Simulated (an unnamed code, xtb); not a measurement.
Final energies of BHN (drawn as [B]=N), multiplicity 2 in kcal/mol relative to the start "bond B1-N2 stretched by 0.5 A", each level at its own relaxed geometry (xtb for GFN2-xTB, else the unnamed code in def2-TZVP; correlated levels with the program's default frozen cores; the unnamed code runs unrestricted). An optimiser finds the nearest stationary point, so a lower structure may exist.

GFN2-xTB has no spin polarisation.

The structure taken as zero, at frozen-core CCSD(T)/def2-TZVP:

```xyz
3

B      1.1595    -0.0507     0.0255
N     -0.0825     0.0036    -0.0018
H     -1.0769     0.0471    -0.0237
```
Charge 0, spin multiplicity 2.

```json
[
 {"start": "bond B1-N2 stretched by 0.5 A", "ends at CCSD(T) as": "same bonds (C∞v)", "GFN2-xTB": "0.0", "HF": "0.0", "MP2": "0.0", "CCSD(T)": "0.0"},
 {"start": "positions of B1 and N2 exchanged", "ends at CCSD(T) as": "lost N–H; formed B–H (bonds: 1 B–H, 1 B–N) (C∞v)", "GFN2-xTB": "9.8", "HF": "12.0", "MP2": "24.0", "CCSD(T)": "18.2"}
]
```

positions of B1 and N2 exchanged at CCSD(T): This linear structure has bending modes that are not degenerate, as happens for one component of a Π or Δ state; one real determinant describes such a state only in part.
positions of B1 and N2 exchanged at CCSD(T): The multiplicity was held at 2; other spin states were not compared, and one may lie lower.
